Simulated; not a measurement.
Values are calculated unless marked as measured or tabulated.
Species: Rf2+. Configuration: [Rn] 5f14 7s2 (the NIST ground configuration).

Code: a radial shooting solver on a logarithmic mesh with Libxc functionals. Model: scalar-relativistic Kohn-Sham, r2SCAN, spin-polarised, spherical densities, finite nucleus; meta-GGA in the generalised Kohn-Sham scheme; Fermi nuclear charge, rms radius 5.95 fm (estimated from 0.836 A^(1/3) + 0.57 fm).

Energy parts (hartree):
| part | energy |
|---|---|
| total | -38464.9172 |
| kinetic | 48113.3714 |
| electron-nucleus | -99949.0186 |
| Hartree | 13962.7236 |
| exchange-correlation | -591.9936 |

Orbitals (lengths in bohr, moments of r in powers of bohr; r(max) is where P^2 peaks; r(90%) holds 90 % of the orbital's charge):
| orbital | occ. | eigenvalue (hartree) | <1/r> | r(max) | <r^2> | r(90%) |
|---|---|---|---|---|---|---|
| 1s | 2 | -5800.058 | 156.3 | 0.006350 | 0.0001811 | 0.0211 |
| 2s | 2 | -1141.846 | 36.95 | 0.03946 | 0.002659 | 0.0741 |
| 2p | 6 | -899.7419 | 28.36 | 0.03520 | 0.002577 | 0.0752 |
| 3s | 2 | -300.3899 | 13.41 | 0.1129 | 0.01712 | 0.180 |
| 3p | 6 | -234.8004 | 11.06 | 0.1190 | 0.01948 | 0.194 |
| 3d | 10 | -188.3713 | 10.07 | 0.09809 | 0.01647 | 0.184 |
| 4s | 2 | -82.71038 | 5.873 | 0.2502 | 0.07708 | 0.373 |
| 4p | 6 | -61.35827 | 4.971 | 0.2737 | 0.09362 | 0.414 |
| 4d | 10 | -43.57463 | 4.470 | 0.2762 | 0.1011 | 0.437 |
| 4f | 14 | -26.09020 | 4.122 | 0.2353 | 0.09410 | 0.436 |
| 5s | 2 | -20.15380 | 2.726 | 0.5064 | 0.3106 | 0.742 |
| 5p | 6 | -13.27244 | 2.293 | 0.5701 | 0.4051 | 0.852 |
| 5d | 10 | -7.04944 | 1.939 | 0.6318 | 0.5384 | 0.998 |
| 6s | 2 | -3.59124 | 1.172 | 1.049 | 1.456 | 1.62 |
| 6p | 6 | -1.94556 | 0.9001 | 1.277 | 2.329 | 2.07 |
| 5f | 14 | -1.35436 | 1.414 | 0.7401 | 1.045 | 1.46 |
| 7s | 2 | -0.74836 | 0.4411 | 2.568 | 9.021 | 4.05 |
| 6d | 0 | -0.66462 | 0.5704 | 1.797 | 5.694 | 3.37 |
| 7p | 0 | -0.45180 | 0.3482 | 3.282 | 14.27 | 5.07 |

The highest occupied level is 7s at -20.364 eV. The density falls to 0.001 e/bohr^3 at r = 4.27 bohr. For comparison, the ionisation energy in NIST's Atomic Spectra Database is 23.84 eV (theoretical). In exact Kohn-Sham theory the highest level is minus the ionisation energy, but local and semilocal functionals leave it too shallow, through self-interaction and a potential that decays too fast; potentials with the right tail come closer. Summed over all electrons, <r^2> = 61.38 bohr^2, which gives a Langevin (diamagnetic) susceptibility term of -48.6 x 10^-6 cm^3/mol. The electron density at the nucleus is 1.95e+07 e/bohr^3 (large components only).

Beside tabulated values, note that scalar-relativistic runs lack spin-orbit coupling.

Timing: the calculation behind this took 0.37 s on one thread (processor not recorded).
